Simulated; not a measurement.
Gas-phase electronic energies from the program, PBE0-D4/def2-TZVP geometries. CCSD(T)/CBS is the MP2 limit (def2-TZVPP, def2-QZVPP) plus CCSD(T) − MP2 in def2-TZVPP, frozen cores. This one scheme is used for every species. Double bonds are as drawn, so ΔE can hold a change between cis and trans. Functionals use def2-TZVPP. B3LYP here is the variant with VWN-RPA as its local correlation; programs differ in this. One conformer a species, not always the lowest.

Reaction (formal hydrolysis of a C–F bond): `F/C(Cl)=C\[SiH3]` + H₂O → `O/C(Cl)=C/[SiH3]` + H–F

(1) Is it downhill or uphill in electronic energy at CCSD(T)/CBS, and by how much? (An estimate is asked.)

(2) What do these levels give: B3LYP-D4, ωB97M-V, MP2/def2-TZVPP, SCS-MP2/def2-TZVPP, MP2/CBS(def2), CCSD/CBS(def2)? (Best estimate.)

Largest T1 diagnostic among the species: 0.012.

Results:

(1) The calculation gave: Downhill: ΔE = -0.24 eV.

(2) Computed: B3LYP-D4 -0.19, ωB97M-V -0.19, MP2/def2-TZVPP -0.28, SCS-MP2/def2-TZVPP -0.23, MP2/CBS(def2) -0.30, CCSD/CBS(def2) -0.22 eV.

In def2-TZVPP, CCSD(T) changes the Hartree–Fock value by −0.10 eV (the triples alone add −0.02 eV) and MP2 changes it by −0.17 eV. The D4 term adds −0.05 eV with B3LYP and −0.03 eV with PBE0; it sums over pairs of atoms, weighted by their polarisabilities, and B3LYP, whose exchange is more repulsive, gets the larger term.

Wall times of runs on species here (2 to 10 atoms): B97M-V/def2-TZVPP single point (2 runs), 0.45 to 0.55 s each on 2 threads; CCSD(T)/def2-TZVPP single point (4 runs), 0.25 to 78 s each on 2 to 4 threads. They ran on Arm Neoverse V2 or Intel Xeon at 2.8 GHz (where recorded). Some hosts were shared with other jobs. The program was a development build.
